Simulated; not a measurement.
Geometry (Å), basis def2-TZVPD:
```xyz
8

F      2.17396    -0.02223     1.12203
C      1.84324    -0.38506    -0.13209
C      0.62949    -0.31920    -0.60039
C     -0.74711     0.05385    -0.24890
F     -0.82367     0.49784     1.02279
F     -1.21341     1.03109    -1.04823
F     -1.58694    -0.99146    -0.36457
H      2.69674    -0.73462    -0.69990
```

Output of a run of the program:

```
Functional definition: HSE06
integrals: 0.30 GiB planned
1361 factors; their error is unknown
integrals: 0.34 GiB planned
98 factors; integrals over basis functions are off by at most 1.0e-5 eV
0.43 GiB of the device are held for the grids
1.96 GiB of device memory are held for the factors and their scratch space
mean field: 1.99 GiB planned
mean field evaluation 1: about -13979.5645 eV, gradient 3.3e1 eV
mean field evaluation 2: about -13978.9936 eV, gradient 3.7e1 eV
mean field evaluation 4: about -13983.1258 eV, gradient 1.9e0 eV
mean field evaluation 8: about -13983.1460 eV, gradient 1.6e-1 eV
mean field evaluation 16: about -13983.1772 eV, gradient 4.3e-3 eV
mean field -13983.17715388 eV, -513.8722822673 hartree, gradient 1.1e-5 eV, S^2 0.762626; 0 other end points of the search recorded, 0 dependent functions left out
the calculation of the forces begins
reference -13983.17721395 eV, -513.8722844749 hartree; 28, 27 occupied and 252, 253 virtual orbitals, 1361 factors
Total energy: -13983.17721395 eV, -513.8722844749 hartree
Atom 0 at     2.173965    -0.022230     1.122027 Å, force    -0.114357    -0.115600    -0.404476 eV/Å
Atom 1 at     1.843240    -0.385064    -0.132086 Å, force     0.091445     0.135078     0.449581 eV/Å
Atom 2 at     0.629491    -0.319200    -0.600392 Å, force    -0.108116     0.023330     0.009948 eV/Å
Atom 3 at    -0.747105     0.053845    -0.248900 Å, force    -0.341813     0.104587     0.122655 eV/Å
Atom 4 at    -0.823667     0.497839     1.022788 Å, force     0.017400    -0.148191    -0.428905 eV/Å
Atom 5 at    -1.213410     1.031088    -1.048227 Å, force     0.148443    -0.319706     0.256652 eV/Å
Atom 6 at    -1.586942    -0.991460    -0.364569 Å, force     0.270362     0.340440     0.033511 eV/Å
Atom 7 at     2.696737    -0.734621    -0.699896 Å, force     0.036636    -0.019937    -0.038965 eV/Å
Dipole moment:     0.393377    -0.145003    -0.214049 e Å
```

Problem. Write an input that produces this run.

Solution. This is not unique; one that fits is 
Input:
```yaml
crystal:
  periodic: [false, false, false]
  atoms:
    - {symbol: F, position_ang: [2.17396453, -0.02223028, 1.12202671]}
    - {symbol: C, position_ang: [1.84323972, -0.38506390, -0.13208583]}
    - {symbol: C, position_ang: [0.62949095, -0.31920034, -0.60039208]}
    - {symbol: C, position_ang: [-0.74710524, 0.05384540, -0.24890009]}
    - {symbol: F, position_ang: [-0.82366695, 0.49783903, 1.02278781]}
    - {symbol: F, position_ang: [-1.21341005, 1.03108836, -1.04822745]}
    - {symbol: F, position_ang: [-1.58694190, -0.99145997, -0.36456888]}
    - {symbol: H, position_ang: [2.69673667, -0.73462113, -0.69989572]}
basis:
  gaussian:
    orbitals: def2-TZVPD
hamiltonian:
  xc: {name: HSE06}
magnetization: {spin_polarized: true, initial_magnetization: 1}
output: {forces: true}
```
